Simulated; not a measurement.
Consider the homolysis of the Ge–I bond: `[CH3][GeH]([Cl])[I]` → `[CH3][GeH][Cl]`• + I•.

Isolated molecules relaxed with PBE0-D4/def2-TZVP; ΔE leaves out vibrations. CCSD(T)/CBS is the MP2 limit (def2-TZVPP, def2-QZVPP) plus CCSD(T) − MP2 in def2-TZVPP, frozen cores. Functionals use def2-TZVPP. B3LYP here is the variant with VWN-RPA as its local correlation; programs differ in this. HSE06 is defined as in plane-wave codes. Open shells (•) are unrestricted, without spin–orbit coupling. Spin–orbit coupling would lower the free atoms: strongly for I. Elements past krypton have def2 core potentials. For Ge, I outer-core shells are correlated without core-valence functions, so the limit isn't a true one: a few kJ/mol of doubt a bond, and 10 to 20 or more in all where bonds break to atoms. Scalar relativity is left out up to krypton.

`[CH3][GeH]([Cl])[I]`:

```xyz
8

C     0.307   -1.069    0.025
Ge   -0.351    0.741   -0.168
Cl   -1.661    1.162    1.489
I     1.568    2.356   -0.088
H     0.847   -1.156    0.967
H    -0.537   -1.760    0.023
H     0.978   -1.303   -0.802
H    -1.152    1.028   -1.445
```

`[CH3][GeH][Cl]`•:

Cartesian coordinates in Å:
```
C 0.644 -0.403 -0.489
Ge -0.360 0.942 0.516
Cl -1.168 -0.045 2.269
H -0.033 -1.219 -0.753
H 1.458 -0.793 0.122
H 1.050 0.042 -1.398
H -1.591 1.476 -0.267
```

| level | ΔE (kcal/mol) | difference from CCSD(T)/CBS |
| --- | --- | --- |
| LDA (SPW92) | 86.9 | 7.0 |
| PBE-D4 | 75.6 | -4.3 |
| revPBE-D4 | 72.4 | -7.5 |
| BLYP-D4 | 70.7 | -9.2 |
| PBE0-D4 | 75.6 | -4.3 |
| r2SCANh-D4 | 73.9 | -6.0 |
| r2SCAN0-D4 | 73.5 | -6.4 |
| HSE06-D4 | 75.6 | -4.3 |
| BHLYP-D4 | 72.2 | -7.7 |
| CAM-B3LYP-D4 | 71.9 | -8.0 |
| ωB97X-V | 76.0 | -3.9 |
| ωB97M-V | 73.3 | -6.6 |
| B2PLYP | 72.8 | -7.1 |
| PBE-QIDH | 77.3 | -2.6 |
| PBE | 73.4 | -6.5 |
| revPBE | 68.4 | -11.5 |
| BLYP | 66.4 | -13.5 |
| r2SCAN | 73.7 | -6.2 |
| PBE0 | 73.6 | -6.3 |
| B3LYP | 68.6 | -11.3 |
| r2SCANh | 73.3 | -6.6 |
| r2SCAN0 | 72.8 | -7.1 |
| BHLYP | 68.4 | -11.5 |
| CAM-B3LYP | 69.8 | -10.1 |
| LC-ωPBE | 71.3 | -8.6 |
| RPA@PBE/def2-TZVPP | 67.6 | -12.3 |
| HF/def2-SVP | 50.9 | -29.0 |
| MP2/def2-SVP | 73.2 | -6.7 |
| CCSD/def2-SVP | 68.1 | -11.8 |
| CCSD(T)/def2-SVP | 69.7 | -10.2 |
| HF/def2-TZVPP | 51.3 | -28.6 |
| SCS-MP2/def2-TZVPP | 77.1 | -2.8 |
| CCSD/def2-TZVPP | 72.4 | -7.5 |
| CCSD(T)/def2-TZVPP | 75.1 | -4.8 |
| HF/def2-QZVPP | 51.1 | -28.8 |
| MP2/def2-QZVPP | 83.1 | 3.2 |
| SCS-MP2/def2-QZVPP | 79.8 | -0.1 |
| HF/CBS(def2) | 51.1 | -28.8 |
| MP2/CBS(def2) | 85.2 | 5.3 |
| CCSD/CBS(def2) | 77.2 | -2.7 |
| CCSD(T)/CBS | 79.9 | 0 |

Largest T1 diagnostic among the species: 0.012.

Leaving LDA and LC-ωPBE aside and taking each functional with its dispersion term where it has one, the values spread over 6.5 kcal/mol, from BLYP-D4 to PBE-QIDH. LDA lies +13.5 kcal/mol from PBE without D4, its usual overbinding. In def2-TZVPP, CCSD(T) changes the Hartree–Fock value by +23.9 kcal/mol (the triples alone add +2.7 kcal/mol) and MP2 changes it by +29.2 kcal/mol; breaking electron pairs costs correlation energy, which Hartree–Fock lacks. From r2SCAN to r2SCAN0 (25 % exact exchange), in def2-TZVPP and without D4, ΔE moves by −0.9 kcal/mol: exact exchange takes away binding that semilocal exchange gives to molecules.

CCSD(T)/CBS has its own doubt, a few kJ/mol and more with outer-core shells, so smaller differences from it don't rank the levels.

Wall times of runs on species here (7 to 8 atoms): revPBE-D4/def2-TZVPP single point (2 runs), 1.6 to 2.1 s each; LC-wPBE/def2-TZVPP single point, 2.3 s; B3LYP-D4/def2-TZVPP single point (2 runs), 3.6 to 4.1 s each; CCSD(T)/def2-SVP single point (2 runs), 6 s each; MP2/def2-QZVPP single point (2 runs), 15 to 16 s each; CCSD(T)/def2-TZVPP single point (2 runs), 1.8 to 2.4 min each. They ran on 4 threads of Intel Xeon at 2.6 GHz (where recorded). Some hosts were shared, so the times are rough. The program was a development build.
